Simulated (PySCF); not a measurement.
# Cm(OH)3 at several levels of theory

Computed with PySCF 2.14.0 (density fitting, no spin-orbit coupling) at the geometry relaxed with PBE0:

```xyz
7
Cm(OH)3 (octet)
Cm    0.0000    0.0000   -0.7140
O     1.9645    0.0000   -0.0140
H     2.7028    0.0000    0.5937
O    -0.9822    1.7013   -0.0140
H    -1.3514    2.3407    0.5937
O    -0.9822   -1.7013   -0.0140
H    -1.3514   -2.3407    0.5937
```

| level | basis | state | HOMO (eV) | gap (eV) | charge on Cm1 (e) | population of f-type functions on Cm1 (core shells left out) | dipole about the centre of mass (D) | largest force component (eV/Å) |
| --- | --- | --- | --- | --- | --- | --- | --- | --- |
| PBE0 | Cm Stuttgart RSC 1997 with ECP60, O def2-SVP, H def2-SVP | octet | -7.02 | 5.60 | 1.02 | 7.39 | 1.75 | 0.01 |
| B3LYP | the same | octet | -6.68 | 4.98 | 0.93 | 7.41 | 1.68 | 0.36 |
| PBE0 | Cm Stuttgart RSC 1997 with ECP60, O def2-TZVP, H def2-TZVP | octet | -7.09 | 5.59 | 1.58 | 7.26 | 1.88 | 0.15 |
| PBE0 | Cm cc-pVDZ-X2C, O x2c-SVPall, H x2c-SVPall | octet | -6.60 | 5.07 | 0.98 | 7.25 | 1.59 | 0.54 |

HOMO and gap are taken over both spins. Charges are Mulliken's, which hang on the basis. The relaxation used the grid (50, 194), these runs (75, 302) or, all-electron (x2c bases, spin-free X2C Hamiltonian), (99, 590).

Task: What does TPSSh with Cm Stuttgart RSC 1997 with ECP60, O def2-SVP, H def2-SVP give here?

Result: state octet, HOMO (eV) -5.92, gap (eV) 4.29, charge on Cm1 (e) 0.95, population of f-type functions on Cm1 (core shells left out) 7.42, dipole about the centre of mass (D) 1.64, largest force component (eV/Å) 0.25. Time: 15 s on 4 threads of Arm Neoverse V2 (shared host), from an already converged density.

Open shells may have lower solutions than the one found. No other spin state of this charge was computed.
